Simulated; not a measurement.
Problem. Charge is removed step by step from the 3s down level of the potassium ion K3+, starting from [Ne] 3s(up 1, down 1) 3p4. Code: a radial shooting solver on a logarithmic mesh with Libxc functionals. Model: scalar-relativistic Kohn-Sham, r2SCAN, spin-polarised, spherical densities, finite nucleus; open shells are filled with parallel spins first; meta-GGA in the generalised Kohn-Sham scheme; Fermi nuclear charge, rms radius 3.4349 fm. At the starting occupation the eigenvalue is -71.439 eV. Estimate the energy to remove one whole electron from this level, the eigenvalue at the end, and how far E(n) bends from a straight line.

Solution. Delta-SCF 78.880 eV; final eigenvalue -85.913 eV; the deviation from the straight line is -1.822 eV at 0.5 electron removed, the largest on the grid computed. Slater's transition state (half an electron removed) gives 78.996 eV. Integrating minus the eigenvalue over the occupation (Janak's theorem) gives 78.888 eV. In this scalar-relativistic scheme the density is built from large components alone, so the theorem holds only approximately. The mean slope of the eigenvalue, de/dn, is 14.5 eV per electron.

Run times: 5 timed runs behind this took 0.15 to 0.29 s of wall time each (median 0.19 s), on one thread (processor not recorded).
